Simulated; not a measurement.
Results of a calculation; reference values are marked as such.
Species: Rf II. Configuration: [Rn] 5f13 6d2 7s2 (not the ground configuration).

Code: a radial shooting solver on a logarithmic mesh with Libxc functionals. Model: non-relativistic Kohn-Sham, PBE, spin-polarised, spherical densities, point nucleus; open shells are filled with parallel spins first (spin-orbit coupling, left out, can overturn this in heavy ions); relativity is left out, which matters for an element this heavy.

Energy parts (hartree):
total: -34340.3325
kinetic: 34334.2597
electron-nucleus: -81432.3350
Hartree: 13290.1714
exchange-correlation: -532.4287

Orbitals (lengths in bohr, moments of r in powers of bohr; r(max) is where P^2 peaks; r(90%) holds 90 % of the orbital's charge):
orbital,occ.,eigenvalue (hartree),r(90%),<r^2>,r(max)
1s down,1,-4762.764,0.0258,0.0002819,0.009651
1s up,1,-4762.764,0.0258,0.0002819,0.009651
2s up,1,-847.2029,0.0926,0.004288,0.05204
2s down,1,-847.2000,0.0926,0.004288,0.05204
2p up,3,-823.0944,0.0821,0.003138,0.04021
2p down,3,-823.0923,0.0821,0.003138,0.04021
3s up,1,-222.5487,0.217,0.02536,0.1396
3s down,1,-222.5385,0.217,0.02536,0.1396
3p up,3,-210.4257,0.209,0.02299,0.1304
3p down,3,-210.4163,0.209,0.02299,0.1304
3d up,5,-187.7679,0.187,0.01719,0.1011
3d down,5,-187.7602,0.187,0.01719,0.1011
4s up,1,-60.12791,0.442,0.1091,0.2996
4s down,1,-60.12317,0.442,0.1091,0.2996
4p up,3,-54.28418,0.443,0.1081,0.2953
4p down,3,-54.27912,0.443,0.1081,0.2953
4d up,5,-43.32247,0.442,0.1041,0.2813
4d down,5,-43.31642,0.442,0.1041,0.2813
4f up,7,-27.94163,0.428,0.09129,0.2331
4f down,7,-27.93306,0.428,0.09127,0.2331
5s up,1,-13.84841,0.874,0.4321,0.5964
5s down,1,-13.81917,0.874,0.4320,0.5963
5p up,3,-11.40272,0.908,0.4610,0.6086
5p down,3,-11.37316,0.908,0.4609,0.6085
5d up,5,-7.01872,0.998,0.5404,0.6367
5d down,5,-6.98843,0.997,0.5401,0.6366
6s up,1,-2.26291,1.95,2.118,1.258
6s down,1,-2.21800,1.95,2.108,1.256
5f up,7,-1.66871,1.33,0.8817,0.7119
5f down,6,-1.63540,1.33,0.8776,0.7116
6p up,3,-1.55030,2.19,2.617,1.362
6p down,3,-1.50204,2.19,2.609,1.358
6d up,2,-0.52125,3.22,5.240,1.731
6d down,0,-0.47326,3.31,5.466,1.730
7s up,1,-0.39512,5.00,13.60,3.112
7s down,1,-0.37257,5.14,14.34,3.184

The highest occupied level is 7s down at -10.138 eV. The configuration is held as typed, so some empty levels lie below it. The spin density at the nucleus is -0.318 e/bohr^3 (1s -0.007, 2s -0.170, 3s -0.271, 4s -0.086, 5s -0.302, 6s -1.210, 7s 1.728). The electron density at the nucleus is 8.153e+05 e/bohr^3.

The run behind this took 0.31 s of wall time on one thread (processor not recorded).
